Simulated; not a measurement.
Eu XXVI, 38 electrons, occupied as [Kr] 4d2. All-electron calculation, Dirac Kohn-Sham, BLYP, spin-unpolarised, spherical densities, point nucleus; open shells fill j = l - 1/2 first. Program: a radial shooting solver on a logarithmic mesh with Libxc functionals.

Normalised radial functions P(r) = r R(r) (large component), r in bohr:

| r | 4s1/2 | 4d3/2 |
|---|---|---|
| 0.0007966 | 0.0928 | 0.0000 |
| 0.0008982 | 0.1025 | 0.0000 |
| 0.001021 | 0.1138 | 0.0000 |
| 0.001151 | 0.1255 | 0.0000 |
| 0.001298 | 0.1381 | 0.0000 |
| 0.001475 | 0.1528 | 0.0001 |
| 0.001663 | 0.1678 | 0.0001 |
| 0.001875 | 0.1839 | 0.0001 |
| 0.002114 | 0.2011 | 0.0001 |
| 0.002403 | 0.2206 | 0.0002 |
| 0.002709 | 0.2401 | 0.0002 |
| 0.003055 | 0.2604 | 0.0003 |
| 0.003472 | 0.2830 | 0.0004 |
| 0.003914 | 0.3046 | 0.0006 |
| 0.004413 | 0.3264 | 0.0008 |
| 0.005016 | 0.3492 | 0.0011 |
| 0.005656 | 0.3697 | 0.0015 |
| 0.006377 | 0.3885 | 0.0020 |
| 0.00719 | 0.4047 | 0.0027 |
| 0.008171 | 0.4179 | 0.0038 |
| 0.009213 | 0.4250 | 0.0051 |
| 0.01039 | 0.4256 | 0.0070 |
| 0.01181 | 0.4173 | 0.0097 |
| 0.01331 | 0.3990 | 0.0131 |
| 0.01501 | 0.3690 | 0.0178 |
| 0.01706 | 0.3219 | 0.0245 |
| 0.01923 | 0.2623 | 0.0330 |
| 0.02169 | 0.1868 | 0.0442 |
| 0.02445 | 0.0952 | 0.0590 |
| 0.02779 | -0.0187 | 0.0797 |
| 0.03133 | -0.1379 | 0.1049 |
| 0.03533 | -0.2641 | 0.1369 |
| 0.04015 | -0.3987 | 0.1802 |
| 0.04527 | -0.5148 | 0.2307 |
| 0.05104 | -0.6091 | 0.2917 |
| 0.05801 | -0.6708 | 0.3692 |
| 0.06541 | -0.6781 | 0.4530 |
| 0.07375 | -0.6243 | 0.5460 |
| 0.08315 | -0.5020 | 0.6446 |
| 0.0945 | -0.2958 | 0.7496 |
| 0.1066 | -0.0416 | 0.8387 |
| 0.1201 | 0.2493 | 0.9076 |
| 0.1365 | 0.5619 | 0.9434 |
| 0.154 | 0.8115 | 0.9264 |
| 0.1736 | 0.9709 | 0.8463 |
| 0.1973 | 0.9941 | 0.6799 |
| 0.2224 | 0.8501 | 0.4444 |
| 0.2508 | 0.5441 | 0.1385 |
| 0.2828 | 0.1053 | -0.2196 |
| 0.3214 | -0.4426 | -0.6250 |
| 0.3624 | -0.9469 | -0.9853 |
| 0.4086 | -1.3572 | -1.2826 |
| 0.4643 | -1.6166 | -1.4864 |
| 0.5236 | -1.6589 | -1.5442 |
| 0.5903 | -1.5190 | -1.4691 |
| 0.6709 | -1.2282 | -1.2664 |
| 0.7564 | -0.9001 | -1.0051 |
| 0.8529 | -0.5892 | -0.7259 |
| 0.9616 | -0.3420 | -0.4735 |
| 1.093 | -0.1658 | -0.2658 |
| 1.232 | -0.0727 | -0.1366 |
| 1.389 | -0.0273 | -0.0613 |
| 1.579 | -0.0078 | -0.0218 |
| 1.78 | -0.0019 | -0.0068 |

4s1/2: eigenvalue -1042.0 eV, 3 radial nodes at r = 0.0272, 0.108, 0.290 bohr, <r> = 0.523 bohr, 90 % of the charge inside 0.741 bohr. 4d3/2: eigenvalue -817.51 eV, 1 radial node at r = 0.263 bohr, <r> = 0.546 bohr, 90 % of the charge inside 0.797 bohr.

Time and hardware: the run behind this took 0.1 s (wall time) on one thread of Arm Neoverse V2. The host was shared, so the time is rough.
